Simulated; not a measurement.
Basis sets compared for Cu(py)(NH2) (C5H7CuN2). Total charge 0; singlet. Geometry B3LYP-D4/def2-SVP. The program on 2 threads of AMD EPYC 7R13 on a shared host and a share (18 GiB) of an NVIDIA H100 80GB HBM3; times are rough, and most runs start from earlier orbitals.

```xyz
15

Cu   -1.185    1.751    0.445
N    -0.158    0.177    0.072
C     0.875   -0.179    0.863
C     1.647   -1.312    0.624
C     1.347   -2.116   -0.478
C     0.278   -1.750   -1.298
C    -0.446   -0.601   -0.991
H     1.080    0.475    1.714
H     2.472   -1.555    1.297
H     1.934   -3.013   -0.692
H     0.001   -2.345   -2.170
H    -1.288   -0.283   -1.609
N    -2.233    3.186    0.866
H    -1.700    3.930    1.326
H    -2.624    3.635    0.031
```

HSE06 is defined as in plane-wave codes, on full-range PBE exchange. The restricted singlet is unstable towards broken spin symmetry in Hartree–Fock (as tested in another run); at PBE-D4/def2-SVP, PBE-D4/def2-TZVPD, PBE0-D4/def2-SVP, PBE0-D4/def2-TZVP and others this wasn't settled.

Binding counts from free atoms (Cu doublet, N quartet, C triplet, H doublet) in the same basis, without a counterpoise term.

```
                          level  functions  energy (Eh)  HOMO (eV)  LUMO (eV)  binding per atom (eV)  wall time
                PBE-D4/def2-SVP        164   -1943.7204      -3.49      -2.41                   4.65      4.1 s
               PBE-D4/def2-TZVP        304   -1944.3093      -3.88      -2.64                   4.58       12 s
               PBE0-D4/def2-SVP        164   -1943.7353      -4.39      -1.82                   4.50      6.5 s
PBE0-D4/def2-TZVP (with forces)        304   -1944.3114      -4.82      -1.96                   4.44       12 s
             HSE06-D4/def2-TZVP        304   -1944.2912      -4.43      -2.32                   4.44       11 s
```

Task: Estimate the rows for PBE-D4/def2-TZVPD, PBE0-D4/def2-TZVPD, HSE06-D4/def2-TZVPD.

Result: 
```csv
level,functions,energy (Eh),HOMO (eV),LUMO (eV),binding per atom (eV),wall time
PBE-D4/def2-TZVPD,370,-1944.3146,-4.04,-2.72,4.59,15 s
PBE0-D4/def2-TZVPD,370,-1944.3160,-4.98,-2.01,4.44,16 s
HSE06-D4/def2-TZVPD,370,-1944.2958,-4.58,-2.38,4.45,15 s
```
